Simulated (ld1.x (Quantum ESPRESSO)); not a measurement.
Cutoff test, Be, RRKJ

ld1.x (Quantum ESPRESSO) 7.5 input, shortened:

```
&input
   title='Be', zed=4., rel=1, dft='PBE', iswitch=3,
   config='[He] 2s1.75 2p0.25'
 /
 &inputp
   pseudotype=2, tm=.false., rho0=0.02, lloc=0,
   nlcc=.false.
 /
2
2P  2  1   0.25   0.00  4.20  4.20  0.0
2S  1  0   1.75   0.00  1.45  1.45  0.0
 &test
   configts(1)='2s1.75 2p0.25'
 /
```

The pseudo-atom Hamiltonian at the reference potential is diagonalised in spherical Bessel functions j_l(qr) that vanish at 20 bohr, with q² up to the cutoff. All-electron valence levels (Ry): 2p -0.1590, 2s -0.4238.

Question: How do the lowest levels (Ry) of each channel move with the cutoff, and are there ghosts?

Answer:

```csv
cutoff (Ry),p #1,s #1,d #1,f #1,f #2,Σ f·Δε (mRy)
8,-0.1590,-0.4162,0.0580,0.1076,0.2348,13.3
10,-0.1590,-0.4200,0.0580,0.1076,0.2348,6.5
15,-0.1590,-0.4223,0.0580,0.1076,0.2348,2.5
18,-0.1590,-0.4224,0.0580,0.1076,0.2348,2.4
25,-0.1590,-0.4227,0.0580,0.1076,0.2348,1.8
30,-0.1590,-0.4231,0.0580,0.1076,0.2348,1.1
40,-0.1590,-0.4236,0.0580,0.1076,0.2348,0.2
45,-0.1590,-0.4237,0.0580,0.1076,0.2348,0.2
400,-0.1590,-0.4238,0.0580,0.1076,0.2348,0.0
```

Result: no extra level below or beside the all-electron valence levels (p, s, d, f tested); 10 mRy is reached at 10 Ry and 1 mRy at 35 Ry.

Run time: the run behind this needed 1.2 s of wall time on one thread (processor not recorded).
